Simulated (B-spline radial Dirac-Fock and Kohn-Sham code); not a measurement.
Run log: U

ΔSCF core binding energies without Breit or QED terms, calculated with a radial finite-basis atomic code. Keys: rel is the Hamiltonian (dirac, or spin-free x2c and nr, where L3 and M5 stand for the whole 2p and 3d shells), method is hf or an exchange,correlation pair (spin-unpolarised, also for the hole states), nuc the nuclear model, radius_factor scales its radius, rmax is the box in bohr, h the logarithmic mesh step, order the B-spline order, points the quadrature points per cell, c_factor scales the speed of light, and damp, ndamp, maxit and tol steer the iteration. The run stops when the commutator error falls below 10·tol·max(1, Z/10), or the numerical noise floor, and the energy has settled to about 1e-8 Ha; the virial ratio is −V/T.

Input (task.json):

```json
{"items": [{"Z": 92, "q": 0, "cfg": [[1, 0, 2], [2, 0, 2], [2, 1, 6], [3, 0, 2], [3, 1, 6], [3, 2, 10], [4, 0, 2], [4, 1, 6], [4, 2, 10], [4, 3, 14], [5, 0, 2], [5, 1, 6], [5, 2, 10], [5, 3, 3], [6, 0, 2], [6, 1, 6], [6, 2, 1], [7, 0, 2]], "A": 238, "rrms": 5.8571, "do": "settings", "holes": ["K", "L3", "M5"],
  "settings": [{"rel": "dirac", "method": "hf", "nuc": "fermi", "radius_factor": 1.0, "rmax": 45.0, "h": 0.3, "order": 8, "points": 10, "c_factor": 1.0, "maxit": 60, "damp": 0.0, "ndamp": 3, "tol": 1e-08}]}]}
```

Command: `python xray2_run.py task.json out`

Ground-state iterations:

```
iter   energy (Ha)        error
   1   -28046.20021775  3.65e+00
   2   -28050.26008494  2.77e-01
   3   -28047.30174110  2.96e-01
   4   -28049.39296984  3.04e-01
   5   -28046.13237640  3.73e-01
   6   -28052.04869078  7.16e-02
   7   -28052.18359968  1.60e-02
   8   -28052.19565149  6.27e-03
   9   -28052.19690291  2.53e-03
  10   -28052.19724539  4.13e-04
  11   -28052.19725608  1.01e-04
  12   -28052.19725667  1.06e-05
  13   -28052.19725668  1.93e-06
  14   -28052.19725668  3.22e-07
```

The ground state converged in 14 iterations, with total energy -28052.19726 Ha, virial ratio 1.81829 and highest orbital energy -4.99 eV. ΔSCF binding energies: K (1s) 116333.8 eV, L3 (2p3/2) 17230.7 eV, M5 (3d5/2) 3565.2 eV.
